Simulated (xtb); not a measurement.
Sb(Cl)2(Et) (C₂H₅Cl₂Sb), SMILES C[CH2][Sb]([Cl])[Cl]. All values are semi-empirical tight-binding results from xtb (GFN2-xTB unless named), good for trends rather than for accurate numbers. Coordinates come from a GFN2-xTB optimisation. The structure was generated by enumeration; whether it is a known compound was not checked. One conformer was computed; it need not be the lowest.

For metal compounds this method's bond lengths and energies can be far off.

The orbital gap is 4.00 eV, the zero-point energy comes out as 41.5 kcal/mol and the G − E(el) at 298.15 K (modified RRHO) is 19.5 kcal/mol.
